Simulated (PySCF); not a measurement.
# Identify the compound

An unknown has the formula C4H11FO2Si. Its calculated NMR data are:

¹H NMR (400 MHz, computed): δ 4.65 (m, 2H), 3.85 (s, 6H), 0.21 (s, 3H).

¹³C{¹H} NMR (computed): δ 82.9 (CH2), 52.5 (CH3, 2C), -5.9 (CH3).

Calculated, not measured (PySCF): coordinates at the GFN2-xTB level, NMR shieldings at PBE0/pcSseg-1/GIAO. Rapidly exchanging positions averaged, no solvent, one conformer, non-relativistic.

δ = σ(ref) − σ, references computed at the same level: TMS for ¹H and ¹³C.

**Question.** Which candidate is it?
A. CC[Si](F)(OC)OC
B. CO[C@@H](F)[C@H](C)O[SiH3]
C. CO[Si](C)(CF)OC
D. CO[C@@H](F)[C@@H](C)O[SiH3]

**Answer.** C. 

Rings plus π bonds: 0. 3 carbon signals for 4 carbons: some carbons are equivalent by symmetry or fast rotation. Carbon types of the structure: 1 × CH2, 3 × CH3, which accounts for all hydrogens. δC 82.9: sp3 CH2 bonded to F and Si; pulled downfield by the heteroatom. δC 52.5: methyl carbon bonded to O; deshielded by the electronegative neighbour. δC -5.9: methyl carbon bonded to Si; an electropositive neighbour leaves it electron-rich and shielded. δH 4.65: hydrogen on an sp3 CH2 bonded to F and Si; its carbon carries F, hence the downfield position. δH 0.21: hydrogen on a methyl carbon bonded to Si; an electropositive neighbour shields it, as in TMS itself.

The others: CO[C@@H](F)[C@H](C)O[SiH3] would give 4 carbon signals, not 3; CO[C@@H](F)[C@@H](C)O[SiH3] would give 4 carbon signals, not 3; CC[Si](F)(OC)OC has carbons computed at 52.9, 8.7, 6.5.

Splittings by ¹⁹F in the carbon and heteronuclear signals aren't shown, as no couplings were computed. Shifts are as computed. Against solution values, carbons near 30 ppm lie about +3 ppm off and those near 130 ppm about +5 ppm. Of 1211 compounds with measured shifts, 218 miss one by over three times the rms of a fit or turn the order of signals round; such compounds aren't used in these exercises. Multiplicities follow the n + 1 count of equivalent neighbours, as no J values were calculated; m marks all less simple cases, F and P coupling included.

Run times: 4 timed runs behind this (PBE0/pcSseg-1 NMR shielding; inputs of 19 atoms) needed 38 to 48 s of wall time each, on one thread of Arm Neoverse V1. The hosts were shared with other jobs, which can slow a run.
